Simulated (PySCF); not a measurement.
## CH6Cl2GeO2Si

CH6Cl2GeO2Si is a molecule drawn to mimic a surface site (built as: C site whose three back bonds go to OSiH3, OGeH3, Cl; end group Cl), neutral, singlet. The structure, one conformer, was relaxed in the gas phase by PBE0-D3(BJ)/def2-SVP. No frequency run checks that it is a minimum.

SMILES: [SiH3]OC(Cl)(Cl)[O][GeH3]

```tsv
atom	x (Å)	y (Å)	z (Å)
C1	-0.563	0.853	0.062
O2	-1.477	0.400	-0.798
Si3	-1.315	-1.109	-1.577
O4	0.496	0.036	0.125
Ge5	1.817	0.186	1.385
Cl6	-1.327	1.027	1.727
Cl7	-0.058	2.533	-0.431
H8	-0.128	-1.122	-2.471
H9	-2.568	-1.199	-2.371
H10	-1.248	-2.212	-0.580
H11	1.912	1.655	1.796
H12	1.430	-0.754	2.530
H13	3.040	-0.311	0.610
```

Shieldings: GIAO PBE0/pcSseg-1. Shifts are against computed references at the same level: C TMS (σ 184.4 ppm), H TMS (σ 31.27 ppm), Si TMS (σ 352.0 ppm). Core levels by delta-SCF with SCAN, pcX-2 on the ionised atom and pcseg-1 elsewhere, spin-free X2C (2p3/2 is the spin-free 2p value less a third of a first-order spin-orbit splitting); from the vacuum level, for chosen atoms.

Task: Give the NMR and core-level values of the distinct atoms.

Result: 
```json
{"atoms": "C1", "bonded to": "2 Cl + 2 O", "σ (ppm)": "49.7", "δ (ppm)": "134.7", "core level (eV)": "1s 296.60"}
{"atoms": "O2", "bonded to": "1 C + 1 Si", "σ (ppm)": "172.6", "δ (ppm)": "-", "core level (eV)": "1s 539.00"}
{"atoms": "Si3", "bonded to": "1 O + 3 H", "σ (ppm)": "387.1", "δ (ppm)": "-35.1", "core level (eV)": "-"}
{"atoms": "O4", "bonded to": "1 C + 1 Ge", "σ (ppm)": "156.2", "δ (ppm)": "-", "core level (eV)": "1s 538.85"}
{"atoms": "Ge5", "bonded to": "1 O + 3 H", "σ (ppm)": "1408.9", "δ (ppm)": "-", "core level (eV)": "-"}
{"atoms": "Cl6", "bonded to": "1 C", "σ (ppm)": "414.0", "δ (ppm)": "-", "core level (eV)": "2p3/2 205.67"}
{"atoms": "Cl7", "bonded to": "1 C", "σ (ppm)": "424.6", "δ (ppm)": "-", "core level (eV)": "2p3/2 205.70"}
{"atoms": "H8 H9 H10", "bonded to": "1 Si", "σ (ppm)": "26.54", "δ (ppm)": "4.72", "core level (eV)": "-"}
{"atoms": "H11 H12 H13", "bonded to": "1 Ge", "σ (ppm)": "25.95", "δ (ppm)": "5.31", "core level (eV)": "-"}
```

Values are those of this one static structure, with the three H of a rotating XH3 group averaged; atoms that internal rotation interchanges would show their mean in an NMR spectrum.

Task: By CAM-B3LYP/def2-SVPD (TDDFT singlets, Tamm-Dancoff triplets, ionisation by delta-SCF), where does absorption start, and what does vertical ionisation take?

Result: The lowest singlet lies at 6.35 eV (f 0.004), the strongest of the first 6 at 7.69 eV (f 0.058), the lowest triplet at 5.72 eV; vertical ionisation takes 10.70 eV.

Shieldings and excitations lack spin-orbit coupling, which matters at and next to atoms heavier than Zn.

Timing: 3 timed runs behind this (inputs of 13 atoms) needed 30 s to 6.9 min of wall time each, on one thread of Arm Neoverse V2. Among them: PBE0/pcSseg-1 NMR shielding, 30 s; TDDFT CAM-B3LYP/def2-SVPD, 6.9 min. This isn't a like-for-like benchmark. The hosts were shared with other jobs, which can slow a run.
